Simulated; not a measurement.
A set of 12 reactions (ligand exchange), with CCSD(T)/CBS values in kJ/mol:

```
                                                                                    reaction     ΔE
                       `[GeH3][c]1ccccc1` + `O[SiH](O)O` → `O[SiH](O)[O][GeH3]` + `c1ccccc1`  -49.1
                                                 `C#CBP` + `O[SiH2]F` → `F[SiH2]OP` + `BC#C`   46.6
                                  `[BH2][SnH]([OH])[OH]` + H–F → `[BH2][SnH]([OH])[F]` + H₂O  -40.9
                                           `ClC[SiH2][SnH3]` + NH₃ → `N[SiH2]CCl` + `[SnH4]`  -18.0
                  `[OH][Ge][O][SiH3]` + `O=C(O)[SeH]` → `O=C([SeH])O[SiH3]` + `[OH][Ge][OH]`   26.2
                               `N[Si@@H](F)S[Si@@H](N)F` + H–F → `N[SiH](F)F` + `N[SiH](F)S`  -83.2
                                                 `P[SiH2]CCl` + `CCO` → `CCO[SiH2]P` + `CCl`  -97.0
                                            `C#C[Si](F)(F)F` + HCl → `C#C[Si](F)(F)Cl` + H–F   53.5
`[NH2][Al]([OH])[SiH2]Cl` + `BN[SiH2][SiH3]` → `BN([SiH2][SiH3])[SiH2]Cl` + `[NH2][AlH][OH]`  -52.6
                                               `C[O][AlH][F]` + H₂S → `[F][AlH][SH]` + CH₃OH   23.2
                                  `C[O][GeH]([SH])[O]C` + H–F → `C[O][GeH]([F])[SH]` + CH₃OH  -23.1
                                      `O[SiH2][SiH](O)F` + CH₃SH → `CS[SiH](O)F` + `O[SiH3]`  -84.8
```

Program: an electronic-structure code. Geometries: PBE0-D4/def2-TZVP. ΔE: electronic, gas phase. CCSD(T)/CBS is the MP2 limit (def2-TZVPP, def2-QZVPP) plus CCSD(T) − MP2 in def2-TZVPP, frozen cores. This one scheme is used for every species. Functionals use def2-TZVPP. B3LYP here is the variant with VWN-RPA as its local correlation; programs differ in this. Elements past krypton have def2 core potentials. For Ge, Se, Sn outer-core shells are correlated without core-valence functions, which leaves a few kJ/mol of doubt a bond. Scalar relativity is left out up to krypton. One conformer a species, not always the lowest.

**Question.** Give the mean, mean absolute and largest difference (level minus CCSD(T)/CBS, kJ/mol) for: r2SCAN-D4, B3LYP-D4, ωB97X-V, ωB97M-V, PBE, B3LYP, HF/def2-TZVPP, SCS-MP2/def2-TZVPP, CCSD/def2-TZVPP, CCSD(T)/def2-TZVPP, HF/def2-QZVPP, MP2/def2-QZVPP, SCS-MP2/def2-QZVPP, CCSD/CBS(def2). (Estimate.)

**Answer.** The calculation gave: 
```csv
level,mean,mean absolute,largest
r2SCAN-D4,-0.8,4.5,-10.4
B3LYP-D4,-1.7,4.6,-8.3
ωB97X-V,-2.5,4.7,-10.0
ωB97M-V,-3.4,4.0,-10.2
PBE,3.8,9.1,29.7
B3LYP,-3.2,10.0,-19.0
HF/def2-TZVPP,-11.7,17.1,-31.9
SCS-MP2/def2-TZVPP,-3.1,5.6,-11.3
CCSD/def2-TZVPP,-1.4,4.5,-10.0
CCSD(T)/def2-TZVPP,0.0,2.3,-6.6
HF/def2-QZVPP,-12.7,18.5,-34.2
MP2/def2-QZVPP,-1.0,3.9,-11.3
SCS-MP2/def2-QZVPP,-3.4,5.0,-8.5
CCSD/CBS(def2),-1.4,2.6,-5.3
```

The largest T1 diagnostic in the set is 0.017, for `C#CBP` (customary mark 0.02).

CCSD(T)/CBS is a level of theory with its own doubt, and the functionals carry their triple-zeta basis error, so these figures describe this set and don't rank the functionals.

Wall times of runs on species here (2 to 15 atoms): PBE0-D4/def2-TZVPP single point (44 runs), 0.15 to 19 s each on 2 to 4 threads, plus one NVIDIA H100 GPU for 4 of the runs; r2SCAN-D4/def2-TZVPP single point (44 runs), 0.45 to 16 s each on 2 to 4 threads, plus one NVIDIA H100 GPU for 4 of the runs; wB97X-V/def2-TZVPP single point (44 runs), 0.4 to 20 s each on 2 to 4 threads, plus one NVIDIA H100 GPU for 4 of the runs; wB97M-V/def2-TZVPP single point (44 runs), 0.55 to 22 s each on 2 to 4 threads, plus one NVIDIA H100 GPU for 4 of the runs; PBE0-D4/def2-TZVP relaxation (44 runs), 0.6 s to 2.6 min each on 2 to 4 threads, plus one NVIDIA H100 GPU for 6 of the runs; PBE0-D4/def2-TZVP vibrational analysis (33 runs), 0.8 s to 4.1 min each on 2 to 4 threads, plus one NVIDIA H100 GPU for 2 of the runs. They ran on various AMD EPYC, Arm Neoverse and Intel Xeon processors (where recorded). Some hosts and some GPUs were shared, and the program was a development build.
